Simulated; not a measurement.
A geometry optimisation was started from the structure below. HfO, multiplicity 3.

```xyz
2

Hf    -0.0009     0.0026    -1.0888
O      0.0009    -0.0026     1.0888
```
Charge 0, spin multiplicity 3.

Level of theory: PBE0/def2-TZVP with def2 ECPs, unrestricted as run.

After 5 energy evaluations the energy has fallen by 55.2 kcal/mol and the intended bonds are there. The end point (C∞v): minimum.

Final geometry:
```xyz
2

Hf    -0.0007     0.0021    -0.8705
O      0.0007    -0.0021     0.8705
```

At this level the state lies 19.6 kcal/mol above the end found at multiplicity 1. At the end point <S²> = 2.01. Spin–orbit coupling is left out, which matters for heavy atoms. Bonds are judged by distance (1.2 times the sum of covalent radii, 1.32 for bridging hydrogen, 1.5 where pieces are held stiffly; atoms across a flat four-ring of two O, N, S or halogen bridges, and doubly bridged s-block atoms, are not joined).
